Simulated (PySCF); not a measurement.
Ga(F)2(Cl)(NH3) (ClF2GaH3N), SMILES N.[F][Ga]([Cl])[F] (of its parts, which are bonded in the computed structure), neutral, multiplicity 1.

Coordinates come from a PBE0-D3(BJ)/def2-SVP optimisation. The structure was generated by enumeration; whether it is a known compound was not checked.

The numbers are results of TDDFT-PBE/def2-SVPD run with PySCF, not measurements.

Vertical excitations. Gas-phase values at a fixed geometry. State labels are in the subgroup Cs.

```json
[
 {"state": "S1", "symmetry": "A\"", "energy (eV)": "5.81", "λ (nm)": "213", "f": "0.015", "main pairs": "HOMO→LUMO 99 %"},
 {"state": "S2", "symmetry": "A'", "energy (eV)": "5.92", "λ (nm)": "209", "f": "0.034", "main pairs": "HOMO−1→LUMO 99 %"},
 {"state": "S3", "symmetry": "A'", "energy (eV)": "6.72", "λ (nm)": "185", "f": "0.076", "main pairs": "HOMO−2→LUMO 94 %"},
 {"state": "S4", "symmetry": "A\"", "energy (eV)": "6.73", "λ (nm)": "184", "f": "0.013", "main pairs": "HOMO−3→LUMO 98 %"},
 {"state": "S5", "symmetry": "A\"", "energy (eV)": "6.84", "λ (nm)": "181", "f": "0.000", "main pairs": "HOMO−4→LUMO 99 %"},
 {"state": "S6", "symmetry": "A'", "energy (eV)": "6.93", "λ (nm)": "179", "f": "0.072", "main pairs": "HOMO−5→LUMO 97 %"},
 {"state": "S7", "symmetry": "A\"", "energy (eV)": "6.93", "λ (nm)": "179", "f": "0.009", "main pairs": "HOMO→LUMO+1 98 %"},
 {"state": "S8", "symmetry": "A'", "energy (eV)": "7.10", "λ (nm)": "175", "f": "0.013", "main pairs": "HOMO−1→LUMO+1 93 %"},
 {"state": "S9", "symmetry": "A'", "energy (eV)": "7.80", "λ (nm)": "159", "f": "0.006", "main pairs": "HOMO−6→LUMO 50 %, HOMO−2→LUMO+1 49 %"},
 {"state": "S10", "symmetry": "A\"", "energy (eV)": "7.84", "λ (nm)": "158", "f": "0.005", "main pairs": "HOMO−3→LUMO+1 93 %"},
 {"state": "T1", "symmetry": "A\"", "energy (eV)": "5.65", "λ (nm)": "219", "f": "0", "main pairs": "HOMO→LUMO 99 %"},
 {"state": "T2", "symmetry": "A'", "energy (eV)": "5.75", "λ (nm)": "216", "f": "0", "main pairs": "HOMO−1→LUMO 99 %"},
 {"state": "T3", "symmetry": "A'", "energy (eV)": "6.46", "λ (nm)": "192", "f": "0", "main pairs": "HOMO−2→LUMO 98 %"},
 {"state": "T4", "symmetry": "A\"", "energy (eV)": "6.58", "λ (nm)": "188", "f": "0", "main pairs": "HOMO−3→LUMO 99 %"}
]
```
Triplets are in the Tamm–Dancoff approximation, which puts them higher than full response would, so one can lie above its singlet here.
